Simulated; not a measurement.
Nd II, configuration [Xe] 4f4 6p1 (not the ground configuration). All-electron calculation, non-relativistic Kohn-Sham, PBE, spin-polarised, spherical densities, point nucleus; open shells are filled with parallel spins first (spin-orbit coupling, left out, can overturn this in heavy ions); relativity is left out, which matters for an element this heavy. Program: a radial shooting solver on a logarithmic mesh with Libxc functionals.

Radial electron density D(r) = 4 pi r^2 rho(r):

r (bohr),D(r) (e/bohr),spin D(r)
0.001564,3.907,0.00000204
0.002137,6.807,0.00000369
0.002919,11.57,0.00000671
0.00402,19.23,0.0000127
0.005491,30.09,0.0000250
0.007502,44.20,0.0000528
0.01025,59.63,0.000120
0.014,72.01,0.000286
0.01913,76.14,0.000670
0.02613,71.58,0.00142
0.0357,68.24,0.00247
0.04877,79.34,0.00278
0.06717,98.87,0.0000602
0.09176,98.07,-0.00360
0.1254,80.23,0.0180
0.1713,83.08,0.153
0.234,86.01,0.592
0.3196,51.51,1.58
0.4367,34.54,3.02
0.5966,40.95,3.98
0.815,25.83,3.64
1.122,11.55,2.47
1.533,8.044,1.21
2.095,3.964,0.338
2.862,0.9806,0.141
3.91,0.3233,0.245
5.341,0.2402,0.238
7.297,0.07820,0.0782
9.968,0.008299,0.00830
13.62,0.0001897,0.000190

D(r) has 4 maxima, at r = 0.0185, 0.0782, 0.209, 0.578 bohr, and minima at 0.0340, 0.141, 0.420 bohr, inside which lie 1.99, 11.42, 29.20 electrons.

Cost: the calculation behind this took 0.16 s of wall time on one thread (processor not recorded).
